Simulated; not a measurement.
Input (PBE-QIDH/def2-TZVPD):

Input:
```yaml
crystal:
  periodic: [false, false, false]
  atoms:
    - {symbol: In, position_ang: [-0.02967168, -0.00358786, 0.01269558]}
    - {symbol: H, position_ang: [1.17788858, -0.42135877, 1.27724158]}
    - {symbol: H, position_ang: [0.15846299, 1.70811810, -0.50352042]}
    - {symbol: H, position_ang: [0.11756071, -1.11095433, -1.39580469]}
basis:
  gaussian:
    orbitals: def2-TZVPD
hamiltonian:
  xc: {name: PBE-QIDH}
total_charge: -1
magnetization: {spin_polarized: true, initial_magnetization: 1}
correlation: {electrons: outside_noble_gas}
```

Output:

```
Functional definition: PBE-QIDH
integrals: 0.04 GiB planned
742 factors; integrals over basis functions are off by at most 1.2e-3 eV
mean field: 0.30 GiB planned
mean field evaluation 1: about -5212.5312 eV, gradient 9.0e0 eV
mean field evaluation 2: about -5212.5358 eV, gradient 9.0e0 eV
mean field evaluation 4: about -5213.1066 eV, gradient 9.3e-1 eV
mean field evaluation 8: about -5213.1275 eV, gradient 4.6e-2 eV
mean field evaluation 16: about -5213.1276 eV, gradient 2.7e-4 eV
mean field -5213.12757291 eV, -191.5789047195 hartree, gradient 5.7e-6 eV, S^2 0.752890; 0 other end points of the search recorded, 0 dependent functions left out
9 core orbitals not correlated
reference -5213.12758773 eV, -191.5789052643 hartree; 4, 3 occupied and 70, 71 virtual orbitals, 742 factors
second order -2.83307265 eV of doubles, -0.00000000 eV of singles
Total energy: -5214.07194528 eV, -191.6136097641 hartree
```
